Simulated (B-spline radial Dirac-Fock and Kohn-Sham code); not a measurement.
## Atomic moscovium: differential elastic cross section for electrons at 25.4 keV

These are calculated numbers from a radial atomic solver; the model is relativistic (Dirac) partial waves in the static field of the Dirac-Fock atom with Furness-McCarthy exchange, without polarisation or absorption potentials.

The run's input, task.json:

```json
{"items": [{
  "Z": 115,
  "q": 0,
  "cfg": [[1, 0, 2], [2, 0, 2], [2, 1, 6], [3, 0, 2], [3, 1, 6], [3, 2, 10], [4, 0, 2], [4, 1, 6], [4, 2, 10], [4, 3, 14], [5, 0, 2], [5, 1, 6], [5, 2, 10], [5, 3, 14], [6, 0, 2], [6, 1, 6], [6, 2, 10], [7, 0, 2], [7, 1, 3]],
  "A": 290,
  "rrms": 6.1036,
  "do": "elastic",
  "energies": [[25400.0, 0]],
  "theta": [5, 10, 15, 20, 25, 30, 35, 40, 45, 50, 55, 60, 65, 70, 75, 80, 85, 90, 95, 100, 105, 110, 115, 120, 125, 130, 135, 140, 145, 150, 155, 160, 165, 170, 175]
}]}
```

Command: `python xray2_run.py task.json out`

```tsv
θ (°)	dσ/dΩ (a₀²/sr)	Sherman function
5	14.7	0.000
10	1.84	0.000
15	0.556	0.006
20	0.229	0.017
25	0.116	0.018
30	0.0683	0.001
35	0.0444	-0.034
40	0.0309	-0.074
45	0.0225	-0.102
50	0.0169	-0.103
55	0.0130	-0.071
60	0.0101	-0.004
65	0.00793	0.092
70	0.00624	0.206
75	0.00492	0.324
80	0.00389	0.429
85	0.00309	0.496
90	0.00249	0.495
95	0.00208	0.398
100	0.00183	0.197
105	0.00172	-0.072
110	0.00174	-0.337
115	0.00188	-0.534
120	0.00211	-0.641
125	0.00241	-0.672
130	0.00277	-0.651
135	0.00316	-0.601
140	0.00357	-0.536
145	0.00397	-0.465
150	0.00435	-0.394
155	0.00470	-0.323
160	0.00500	-0.255
165	0.00525	-0.189
170	0.00543	-0.125
175	0.00554	-0.062
```

The total elastic cross section is 2.69 a₀², the first transport cross section 0.0690 a₀² and the second, weighted with (3/2) sin²θ, 0.118 a₀². The mean deflection is ⟨1 − cos θ⟩ = 0.0256, and 0.64 % of the collisions scatter beyond 90°.

On this grid of angles the cross section has a minimum near 105°.
